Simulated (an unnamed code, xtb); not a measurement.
One start, two levels: SiCl3(OH), start shape: square planar, trans Cl/Cl, Cl/O.

```xyz
6

Si    -0.0288    -0.3262     0.1103
O     -0.1260     1.0296    -1.1342
H      0.1240     1.9070    -0.8048
Cl    -2.1348     0.0559     0.6912
Cl     0.0883    -1.9579     1.6080
Cl     2.0773    -0.7083    -0.4705
```
Charge 0, spin multiplicity 1.

With GFN2-xTB (xtb) the first stationary point (minimum) lies 58.6 kcal/mol below the start; the intended bonds are there, in a shape that is tetrahedral; point group Cs.

Task: What does B3LYP (VWN5)/def2-TZVP, restricted in the unnamed code give from the same start?

Result: The same connectivity: the first stationary point (first-order saddle, 163i cm⁻¹; Cs, tetrahedral, probably held by the symmetry of the start) lies 82.4 kcal/mol below the start; after following the imaginary mode down by a further 0.36 kcal/mol, the intended bonds are there, in a shape that is tetrahedral; point group Cs.
Distances (Å): Si1–O2 1.622, Si1–Cl4 2.030, Si1–Cl5 2.046, Si1–Cl6 2.046, O2–H3 0.962; angles (°): O2–Si1–Cl4 106.5, O2–Si1–Cl5 111.2, O2–Si1–Cl6 111.2, Cl4–Si1–Cl5 110.0, Cl4–Si1–Cl6 110.0, Cl5–Si1–Cl6 107.9, Si1–O2–H3 119.2.  Bonds are judged by distance (1.2 times the sum of covalent radii, 1.32 for bridging hydrogen, 1.5 where pieces are held stiffly; atoms across a flat four-ring of two O, N, S or halogen bridges, and doubly bridged s-block atoms, are not joined).
